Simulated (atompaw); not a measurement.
# Logarithmic derivatives: Ra (Z = 88), PAW (atompaw)

atompaw 4.2.0.5 input, output lines left out:

```
Ra 88
GGA-PBE scalarrelativistic loggrid 2001 logderivrange -5 5 251
7 7 6 4 0 0
7 1 0
6 2 0
0 0 0
c
c
c
c
c
v
v
c
c
c
c
v
v
c
c
c
v
c
2
3.00 2.50 2.95 2.05
n
n
y
2.35
n
custom polynom2 7 10 vanderbiltortho sinc
3 0 vpsmatchnc
2.85
2.50
3.00
3.00
3.00
3.00
```

The phase is arctan(r·u′/u) with u = r·R(r), unwrapped; energies in Ry, scanned from -5 to 5 Ry. A pole is an energy at which the radial function vanishes at the test radius. The pseudo phase is shifted by a multiple of π to meet the all-electron one at the reference energy, and phase errors are pseudo minus all-electron; the curves can meet again beyond the range given. Levels narrower than the energy grid can be missing from the lists of poles. Where the grid stepped over a known ghost or core level, its pole and its step of π were put in at the level’s energy.

```json
{"channel": "s", "radius (bohr)": "3.02", "reference energy (Ry)": "-0.24", "poles, all-electron": "-2.42, 3.40", "poles, pseudo": "-2.42, 0.83", "unbroken range about the reference energy with phases within 0.05 rad": "below 0.2", "phase error 1 Ry above the reference energy (rad)": "-0.767"}
{"channel": "p", "radius (bohr)": "3.02", "reference energy (Ry)": "-0.07", "poles, all-electron": "-0.77", "poles, pseudo": "-1.98, -0.76, 4.90", "unbroken range about the reference energy with phases within 0.05 rad": "-1.8 to 1.8", "phase error 1 Ry above the reference energy (rad)": "+0.003"}
{"channel": "d", "radius (bohr)": "3.02", "reference energy (Ry)": "-0.10", "poles, all-electron": "1.43", "poles, pseudo": "1.42, 2.79", "unbroken range about the reference energy with phases within 0.05 rad": "below 2.7", "phase error 1 Ry above the reference energy (rad)": "-0.003"}
```

Note: ghost states, extra bound levels that the all-electron valence spectrum of the same l lacks: s at -100.3 eV, p at -26.9 eV. A true bound ghost makes a file unfit for plane-wave use.

Phases in the d channel:

| E (Ry) | all-electron | pseudo |
| --- | --- | --- |
| -5.00 | 1.426 | 1.415 |
| -4.52 | 1.409 | 1.406 |
| -4.04 | 1.398 | 1.395 |
| -3.56 | 1.385 | 1.383 |
| -3.08 | 1.368 | 1.366 |
| -2.60 | 1.347 | 1.345 |
| -2.12 | 1.317 | 1.314 |
| -1.64 | 1.271 | 1.269 |
| -1.16 | 1.191 | 1.189 |
| -0.68 | 1.010 | 1.008 |
| -0.20 | 0.337 | 0.336 |
| 0.28 | -1.016 | -1.018 |
| 0.76 | -1.400 | -1.402 |
| 1.24 | -1.536 | -1.538 |
| 1.72 | -1.615 | -1.616 |
| 2.20 | -1.678 | -1.678 |
| 2.68 | -1.747 | -1.762 |
| 3.16 | -1.846 | -4.955 |
| 3.64 | -2.047 | -5.095 |
| 4.12 | -2.712 | -5.428 |
| 4.60 | -3.968 | -6.439 |

Cost: the atompaw run behind this took 27 s of wall time on one thread (processor not recorded).
